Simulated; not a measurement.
`C[SiH2][GeH2][F]` + H₂ → `[F][GeH2][SiH3]` + CH₄ at 298.15 K and 1 bar (hydrogenolysis of the Si–C bond).

Computed with an electronic-structure code on PBE0-D4/def2-TZVP structures; ΔE is electronic, products minus reactants. CCSD(T)/CBS is the MP2 limit (def2-TZVPP, def2-QZVPP) plus CCSD(T) − MP2 in def2-TZVPP, frozen cores. This one scheme is used for every species. For Ge outer-core shells are correlated without core-valence functions, which leaves a few kJ/mol of doubt a bond. Scalar relativity is left out up to krypton. One conformer a species, not always the lowest.

```tsv
species	CCSD(T)/CBS energy (Eh)	H − E (kJ/mol)	S (J/(mol·K))
`C[SiH2][GeH2][F]`	-2507.28809	211.3	365.3
H₂	-1.17544	35.1	130.4
`[F][GeH2][SiH3]`	-2468.01111	130.1	325.9
CH₄	-40.46206	127.4	186.2
```

H − E and S are ideal-gas, rigid-rotor, harmonic terms from PBE0-D4/def2-TZVP, for one conformer and one mirror image of each species. For small species the MP2-based limit differs from directly extrapolated CCSD(T) by up to some mEh (0.8 for H₂); such offsets cancel only in part. 1 Eh = 2625.50 kJ/mol, R = 8.31446 J/(mol·K).

**Question.** By hand: ΔE, ΔH, ΔS and ΔG.

**Answer.** ΔE = (-2468.01111) + (-40.46206) − (-2507.28809) − (-1.17544) = -0.00964 Eh = -25.3 kJ/mol. Δ(H − E) = 130.1 + 127.4 − 211.3 − 35.1 = 11.1, so ΔH = -14.2 kJ/mol. ΔS = 325.9 + 186.2 − 365.3 − 130.4 = 16.4 J/(mol·K). ΔG = -14.2 − 298.15 × (16.4)/1000 = -19.1 kJ/mol.

**Question.** By hand: the equilibrium constant, and the temperature at which ΔG would vanish if ΔH and ΔS stayed fixed.

**Answer.** log₁₀ K = −ΔG/(RT ln 10) = 3.3. ΔH and −TΔS have one sign here, so there is no such temperature.

TΔS isn't small against ΔH here. A doubt of 5 kJ/mol in ΔE shifts log₁₀ K by 0.9 here. Other conformers and mirror images would add mixing entropy, several J/(mol·K) or more a flexible species. Modes under 60 cm⁻¹, often nearly free rotors, make the harmonic entropy too high. These are equilibria of isolated gas molecules and say nothing of rates. Largest T1 diagnostic: 0.012 (customary marks: 0.02 for closed shells, 0.045 for open ones).

Wall times of runs on species here (2 to 11 atoms): PBE0-D4/def2-TZVPP single point (4 runs), 0.05 to 2.8 s each on 2 to 4 threads; CCSD(T)/def2-TZVPP single point (4 runs), 0.1 s to 2.6 min each on 2 to 4 threads, plus one NVIDIA H100 GPU for one of the runs; PBE0-D4/def2-TZVP relaxation (4 runs), 0.15 to 41 s each on 2 to 4 threads; PBE0-D4/def2-TZVP vibrational analysis (4 runs), 0.15 s to 2.4 min each on 2 to 4 threads. They ran on AMD EPYC 7R13 or Arm Neoverse V2 (where recorded). Some hosts and some GPUs were shared, and the program was a development build.
